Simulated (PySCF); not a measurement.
Here is a job for PySCF.
```python
from pyscf import gto, scf, dft, solvent

mol = gto.Mole()
mol.atom = '''
    O     0.000000    0.311463    1.009260
    C     0.000000    0.311463   -0.210855
    H     0.000000   -0.622927   -0.798405
'''
mol.basis = 'cc-pvdz'
mol.charge = -1
mol.spin = 0
mol.verbose = 3
mol.build()

mf = dft.RKS(mol)
mf.xc = 'm062x'
mf = mf.PCM()
mf.with_solvent.method = 'IEF-PCM'
mf.with_solvent.eps = 1.8819
mf.with_solvent.vdw_scale = 1.1
mf.kernel()
```

Task: What does this run give for the nuclear repulsion energy, number of basis functions, total energy, Mulliken (on the basis functions themselves) charges in atom order?

Result: 
```json
{
  "nuclear_repulsion_energy": "25.7751 Eh",
  "number_of_basis_functions": "33",
  "total_energy": "-113.833761 Ha",
  "Mulliken (on the basis functions themselves) charges in atom order": "O1 -0.41, C2 -0.39, H3 -0.20"
}
```
